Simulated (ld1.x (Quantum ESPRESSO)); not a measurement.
**Building the ultrasoft potential for silicon (Si) (LDA (PZ), scalar-relativistic).**

```json
{"Element": "Si (Z = 14)", "Generator": "ld1.x (Quantum ESPRESSO) 7.5", "Type": "ultrasoft", "Functional": "LDA (PZ)", "Relativity": "scalar-relativistic", "Frozen core": "[Ne]", "Valence charge": "4", "Reference configuration": "3s2 3p1.5 (charge +0.5)", "Partial waves": "3s (bound): rcut 1.00, rcutus 1.30 bohr; 3s channel at 3.1 Ry: rcut 1.00, rcutus 1.30 bohr; 3p (bound): rcut 1.45, rcutus 1.75 bohr; 3p channel at 1.1 Ry: rcut 1.45, rcutus 1.75 bohr", "Local potential": "all-electron potential smoothed inside 1.25 bohr (lloc = -2)", "Core correction": "Bessel-smoothed model core inside 0.65 bohr", "Augmentation charge": "PSQ, radius 0.90 bohr"}
```

Does the generator finish with these settings?

No. ld1.x (Quantum ESPRESSO) 7.5 stopped with "chargeps: negative rho": the pseudo-density turned negative during the self-consistent test, most likely because a state had been found with a wrong node count and its wave set to zero before. Before that it printed "Warning: n=1, l=0 expected 0 nodes, found 1".

Timing: the run behind this lasted 0.12 s of wall time on one thread (processor not recorded).
